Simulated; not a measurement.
An input meant for Mn tetrapyrazinoporphyrazine (C₂₄H₈MnN₁₆) (charge 0, quartet; scaled by 0.96).

```yaml
crystal:
  periodic: [false, false, false]
  atoms:
    - {symbol: C, position_ang: [0.672218, 6.149341, -0.003038]}
    - {symbol: C, position_ang: [-0.697719, 6.146653, -0.002099]}
    - {symbol: N, position_ang: [-1.401258, 5.074533, -0.002040]}
    - {symbol: C, position_ang: [-0.689030, 3.998936, -0.002615]}
    - {symbol: C, position_ang: [0.672286, 4.001523, -0.002758]}
    - {symbol: N, position_ang: [1.380104, 5.080095, -0.003169]}
    - {symbol: C, position_ang: [1.081116, 2.668366, -0.001996]}
    - {symbol: N, position_ang: [2.299335, 2.301424, -0.000585]}
    - {symbol: C, position_ang: [2.654850, 1.093159, 0.000166]}
    - {symbol: N, position_ang: [1.865485, 0.003532, -0.001134]}
    - {symbol: C, position_ang: [2.657831, -1.082791, -0.000583]}
    - {symbol: N, position_ang: [2.308003, -2.293162, -0.002325]}
    - {symbol: C, position_ang: [1.090089, -2.662468, -0.003480]}
    - {symbol: N, position_ang: [0.001862, -1.886621, -0.002222]}
    - {symbol: C, position_ang: [-1.084120, -2.667034, -0.001609]}
    - {symbol: N, position_ang: [-2.302270, -2.300150, 0.000861]}
    - {symbol: C, position_ang: [-2.657645, -1.091707, 0.001924]}
    - {symbol: N, position_ang: [-1.868400, -0.002310, -0.000382]}
    - {symbol: C, position_ang: [-2.660984, 1.084316, 0.000354]}
    - {symbol: N, position_ang: [-2.310732, 2.294423, -0.000889]}
    - {symbol: C, position_ang: [-1.093076, 2.664249, -0.002026]}
    - {symbol: N, position_ang: [-0.004824, 1.888124, -0.001954]}
    - {symbol: C, position_ang: [-4.006360, 0.671129, 0.003573]}
    - {symbol: N, position_ang: [-5.076785, 1.380399, 0.005310]}
    - {symbol: C, position_ang: [-6.154007, 0.672167, 0.008962]}
    - {symbol: C, position_ang: [-6.152062, -0.689564, 0.011122]}
    - {symbol: N, position_ang: [-5.072993, -1.394963, 0.009132]}
    - {symbol: C, position_ang: [-4.004356, -0.682900, 0.005098]}
    - {symbol: C, position_ang: [-0.674972, -4.000203, -0.002918]}
    - {symbol: N, position_ang: [-1.382404, -5.079001, -0.001649]}
    - {symbol: C, position_ang: [-0.674230, -6.148138, -0.001937]}
    - {symbol: C, position_ang: [0.695651, -6.145090, -0.003327]}
    - {symbol: N, position_ang: [1.398759, -5.072623, -0.004424]}
    - {symbol: C, position_ang: [0.686292, -3.997282, -0.004288]}
    - {symbol: C, position_ang: [4.003425, -0.669769, 0.001723]}
    - {symbol: N, position_ang: [5.073786, -1.379142, 0.002916]}
    - {symbol: C, position_ang: [6.150956, -0.670932, 0.004305]}
    - {symbol: C, position_ang: [6.149129, 0.690773, 0.004003]}
    - {symbol: N, position_ang: [5.070204, 1.396292, 0.002959]}
    - {symbol: C, position_ang: [4.001431, 0.684203, 0.002079]}
    - {symbol: H, position_ang: [1.192056, 7.073507, -0.003284]}
    - {symbol: H, position_ang: [-1.221182, 7.068696, -0.001674]}
    - {symbol: H, position_ang: [-7.075124, 1.196690, 0.010550]}
    - {symbol: H, position_ang: [-7.071515, -1.216474, 0.014407]}
    - {symbol: H, position_ang: [-1.194327, -7.072213, -0.000891]}
    - {symbol: H, position_ang: [1.220002, -7.066761, -0.003350]}
    - {symbol: H, position_ang: [7.071944, -1.195206, 0.005176]}
    - {symbol: H, position_ang: [7.068542, 1.217265, 0.005013]}
    - {symbol: Mn, position_ang: [-0.001510, 0.000791, -0.001754]}
basis:
  gaussian: {orbitals: def2-TZVPP, fitting: {mean_field: def2-universal-jkfit}}
magnetization: {spin_polarized: true, initial_magnetization: 3}
hamiltonian: {xc: {name: HF}}
correlation: {active_space: {window: {electrons: 40, orbitals: 30}}}
scf: {lower_state_search: off}
```

```sh
$ dft run in.yaml --threads 4 --pin off --events-out ev --progress --plain --max-ram 46080MiB --backend cuda --devices 0, --max-vram 37GiB
```

Shortened log:

```
Error: invalid value for `correlation.active_space`: it starts from restricted Hartree–Fock orbitals; set hamiltonian.xc: hf without magnetization.spin_polarized
```

Run time: the calculation behind this (49 atoms in its input) lasted 0.05 s of wall time on one NVIDIA H100 GPU, with 4 threads of AMD EPYC 7R13. The host and GPU were shared, so the time is rough. The program was a development build.
